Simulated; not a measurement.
`C[SiH2][Te]B(O)O` + `OB(O)O` → `C[SiH2]OB(O)O` + `OB(O)[TeH]`  (ligand exchange at the Si–Te bond)

Computed with an electronic-structure code on PBE0-D4/def2-TZVP structures; ΔE is electronic, products minus reactants. CBS: MP2 limit from def2 TZ/QZ plus the TZ coupled-cluster correction, frozen cores. This one scheme is used for every species. Functionals use def2-TZVPP. B3LYP here is the variant with VWN-RPA as its local correlation; programs differ in this. Elements past krypton have def2 core potentials. For Te outer-core shells are correlated without core-valence functions, which leaves a few kJ/mol of doubt a bond. One conformer a species, not always the lowest.

```
             level  ΔE (kJ/mol)  difference from CCSD(T)/CBS
            PBE-D4        -14.5                          9.9
         r2SCAN-D4        -27.2                         -2.8
          B3LYP-D4        -30.9                         -6.5
           ωB97X-V        -29.2                         -4.8
           ωB97M-V        -29.1                         -4.7
            B2PLYP        -31.8                         -7.4
              PBE0        -18.3                          6.1
             B3LYP        -34.9                        -10.5
     HF/def2-TZVPP        -45.7                        -21.3
    MP2/def2-TZVPP        -20.8                          3.6
SCS-MP2/def2-TZVPP        -29.3                         -4.9
CCSD(T)/def2-TZVPP        -29.2                         -4.8
SCS-MP2/def2-QZVPP        -27.3                         -2.9
      HF/CBS(def2)        -47.8                        -23.4
     MP2/CBS(def2)        -16.0                          8.4
    CCSD/CBS(def2)        -27.6                         -3.2
       CCSD(T)/CBS        -24.4                            0
```

Largest T1 diagnostic among the species: 0.012.

The D4 term adds +4.0 kJ/mol with B3LYP and +2.0 kJ/mol with PBE0; it sums over pairs of atoms, weighted by their polarisabilities, and B3LYP, whose exchange is more repulsive, gets the larger term. In def2-TZVPP, CCSD(T) changes the Hartree–Fock value by +16.5 kJ/mol (the triples alone add +3.2 kJ/mol) and MP2 changes it by +24.8 kJ/mol.

CCSD(T)/CBS has its own doubt, a few kJ/mol and more with outer-core shells, so smaller differences from it don't rank the levels.

Wall times of runs on species here (7 to 13 atoms): PBE-D4/def2-TZVPP single point (4 runs), 1.2 to 3 s each on 2 threads, plus one NVIDIA H100 GPU for 2 of the runs; r2SCAN-D4/def2-TZVPP single point (4 runs), 2 to 4.3 s each on 2 threads, plus one NVIDIA H100 GPU for 2 of the runs; MP2/def2-QZVPP single point (3 runs), 4.7 to 17 s each on 2 threads, plus one NVIDIA H100 GPU for 2 of the runs; B97M-V/def2-TZVPP single point, 8.5 s on 2 threads; CCSD(T)/def2-QZVPP single point, 11 s on one NVIDIA H100 GPU, with 2 threads; PBE0-D4/def2-TZVP vibrational analysis, 92 s on 2 threads. The processor was AMD EPYC 7R13 (where recorded). Some hosts and some GPUs were shared, and the program was a development build.
